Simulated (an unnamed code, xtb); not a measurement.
C4H4BFN2: which of two isomers lies lower

Structure X: `Bc1cnc(F)cn1`, a singlet. Structure Y: `Bc1cncc(F)n1`, a singlet. Both are isolated molecules in the gas phase, relaxed with PBE0-D3(BJ)/def2-SVP; the shapes shown needn't be the lowest conformers.

X (Å):

```xyz
12

C    -0.7791   -0.7496   -0.5304
C    -0.9766    0.5456   -1.0364
C     0.6078    1.3683    0.3056
C     0.8480    0.0924    0.8486
B    -1.6085   -1.9529   -1.0458
F     1.3145    2.3876    0.7461
N    -0.2827    1.6050   -0.6181
N     0.1596   -0.9462    0.4306
H    -1.4187   -3.0531   -0.5948
H    -2.4425   -1.7709   -1.9012
H    -1.7290    0.7249   -1.8119
H     1.6102   -0.0441    1.6233
```

Y (Å):

| atom | x (Å) | y (Å) | z (Å) |
| --- | --- | --- | --- |
| C | -0.9613 | -0.5960 | -0.4611 |
| C | -0.9707 | 0.7763 | -0.7531 |
| C | 1.0861 | 1.0453 | 0.1464 |
| C | 1.0990 | -0.3304 | 0.4408 |
| B | -2.1641 | -1.5112 | -0.8284 |
| F | 2.1626 | -0.8347 | 1.0410 |
| N | 0.0441 | 1.5912 | -0.4523 |
| N | 0.1207 | -1.1342 | 0.1546 |
| H | -2.1282 | -2.6855 | -0.5659 |
| H | -3.1248 | -1.0261 | -1.3764 |
| H | -1.8368 | 1.2250 | -1.2497 |
| H | 1.9406 | 1.6779 | 0.4109 |

Energies in hartree; the thermal terms are from GFN2-xTB frequencies at re-optimised GFN2-xTB minima (ideal gas, soft modes damped towards free rotors, one conformer each, 298.15 K, 1 atm) and include the zero-point energy:

|  | X | Y |
| --- | --- | --- |
| E, CCSD(T)/def2-SVP | −387.655131 | −387.653763 |
| E, MP2/def2-SVP | −387.574496 | −387.573444 |
| E, MP2/def2-TZVPP | −388.284900 | −388.284077 |
| zero-point energy | 0.075684 | 0.075532 |
| H(298 K) − E | 0.083847 | 0.083780 |
| G(298 K) − E | 0.044146 | 0.043752 |

Correct the CCSD(T) difference for the basis set by the MP2 change, then work out ΔE, ΔE₀, ΔH and ΔG for X → Y in kJ/mol (1 Eh = 2625.50 kJ/mol) and the equilibrium ratio [Y]/[X].

1. Differences Y − X: CCSD(T) +0.001368, MP2 in the small set +0.001052, MP2 in the large set +0.000823 Eh.
2. ΔE = +0.001368 + (+0.000823 − (+0.001052)) = +0.001139 Eh = +2.99 kJ/mol.
3. ΔE₀ = ΔE + ΔZPE = +0.001139 + (−0.000152) Eh = +2.59 kJ/mol.
4. ΔH = ΔE + (−0.000067) Eh = +2.81 kJ/mol.
5. ΔG = ΔE + (−0.000394) Eh = +1.96 kJ/mol, so ΔS = (ΔH − ΔG)/T = +2.9 J/(mol K).
6. kT = 0.9442 mEh, so K = [Y]/[X] = exp(−ΔG/kT) = exp(−0.79) ≈ 0.45.

The two are too close for this level to say which is favoured. An error of 4 kJ/mol in ΔG would change K by a factor of 5. Mirror images and further conformers aren't counted.

As drawn, both hold the same kinds of bond in the same numbers.

Other levels gave ΔE = +0.7 (GFN2-xTB); +6.5 (HF/STO-3G, GFN2-xTB geometries); +5.2 (r2SCAN-D4/def2-SVP, GFN2-xTB geometries); +4.9 (PBE0-D3(BJ)/def2-SVP); +5.5 (HF/def2-SVP); +2.8 (MP2/def2-SVP); +3.6 (CCSD(T)/def2-SVP) kJ/mol. The correlated steps freeze 8 core orbitals. Programs: unnamed code, xtb 6.7.1.

Wall time of the runs with 12 atoms in the input: unnamed code (10 runs), 0.18 to 15 s each. They ran on 2 threads of Intel Xeon 6975P-C (Granite Rapids). Each time covers all that its run computed. The hosts were shared, so the times are rough. The unnamed code was a development build.
